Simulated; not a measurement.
Reaction: SeO2 (selenium dioxide, SMILES [Se](=O)=O) → SeO2+ (parent SMILES O=[Se]=O, doublet) + e-
Each species at its own B3LYP-D3(BJ)/def2-TZVP minimum. The neutral is C2v; the cation is a symmetry-broken Cs structure with two unequal Se-O bonds. The ionisation energy refers to this structure, which need not be the cation's lowest minimum.

Total energies in hartree. UHF or UKS for unpaired electrons; spin-orbit terms are left out. Correlated methods leave the cores frozen (noble-gas shells, and filled d and f shells in the p block). No relativity. The T1 diagnostic of O2Se (O=[Se]=O, singlet) reaches 0.030 in the sets run. The restricted determinant of O2Se (O=[Se]=O, singlet) is unstable towards broken spin symmetry in at least one set run. The determinant of O2Se+ (parent SMILES O=[Se]=O, doublet) is a saddle point of the SCF energy; a lower one exists, which strains HF and MP2. The spin of O2Se+ (parent SMILES O=[Se]=O, doublet) was assumed, and the state is the lowest solution found for it.

| species | HF/cc-pVTZ | CCSD(T)/cc-pVTZ | HF/cc-pVQZ | CCSD(T)/cc-pVQZ | CCSDT(Q)/cc-pVTZ |
|---|---|---|---|---|---|
| 1: SeO2 (SMILES O=[Se]=O) | -2549.56335 | -2550.24964 | -2549.58182 | -2550.31685 | -2550.25402 |
| 2: SeO2+ (parent SMILES [Se](=O)=O, doublet) | -2549.19644 | -2549.82574 | -2549.21324 | -2549.88518 | -2549.83205 |

Problem. Work out the adiabatic ionisation energy (0 K, harmonic B3LYP-D3(BJ) zero-point energies) in eV: take Hartree-Fock from cc-pVQZ, extrapolate the CCSD(T) correlation energy as X^-3 (X = 3, 4), and add CCSDT(Q) - CCSD(T) in cc-pVTZ. The further terms named in the bracket sum to -0.00097 hartree. 1 hartree = 27.211 eV.

Solution. 
Species 1: correlation (64·(-0.73503) - 27·(-0.68629))/37 = -0.77060; step -0.00438; E1 = -2549.58182 + (-0.77060) + (-0.00438) = -2550.35680
Species 2: correlation (64·(-0.67194) - 27·(-0.62930))/37 = -0.70306; step -0.00631; E2 = -2549.21324 + (-0.70306) + (-0.00631) = -2549.92261
-1·E1 +1·E2 -0.00097 = 0.43322 hartree = 11.79 eV.
